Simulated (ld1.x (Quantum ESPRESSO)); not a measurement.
krypton: TM pseudisation with revPBE, scalar-relativistic reference atom.

ld1.x (Quantum ESPRESSO) 7.5 input, shortened:

```
&input
   title='Kr', zed=36., rel=1, dft='REVPBE', iswitch=3,
   config='[Kr] 4f-2'
 /
 &inputp
   pseudotype=2, tm=.true., lloc=-1, rcloc=0.65,
   nlcc=.true., rcore=0.64
 /
4
3S  1  0   2.00   0.00  0.60  0.60  0.0
3P  2  1   6.00   0.00  0.60  0.60  0.0
3D  3  2  10.00   0.00  0.60  0.60  0.0
4F  4  3  -2.00   0.05  0.70  0.70  0.0
 &test
   configts(1)='3s2 3p6 3d10 4s2 4p6'
 /
```

Occupied shells without a wave of their own: 4p, 4s. They enter only through the test configuration that unscreens the potential, and ld1.x also counts them in the model core charge.

All-electron outer shells of the reference configuration (revPBE, scalar-relativistic, ld1.x):

```csv
shell,level (eV),outermost node (bohr),outermost maximum (bohr)
2s,-1864.57,0.06,0.15
2p,-1648.31,–,0.12
3s,-264.02,0.22,0.47
3p,-195.17,0.20,0.46
3d,-81.33,–,0.41
4s,-22.99,0.64,1.34
4p,-9.21,0.67,1.55
```

Results:

* Largest excitation error: -2593 meV (all-electron minus pseudo) for 3s2 3p6 3d10 4s2 4p2, out of 7 test configurations

A Bessel basis up to 400 Ry misses an occupied level by 0.08 Ry, so cutoffs and ghosts were not judged. The potential misses its own reference levels by up to 0.5 eV. ld1.x takes every shell without a wave as core, so the model core holds the 4p, 4s electrons as well and exchange and correlation see them twice. This cancels in the reference configuration, but the file is broken for other ones, and its errors say nothing about a proper core correction.

Generation and tests took about 4.7 s on one core of a shared server CPU.
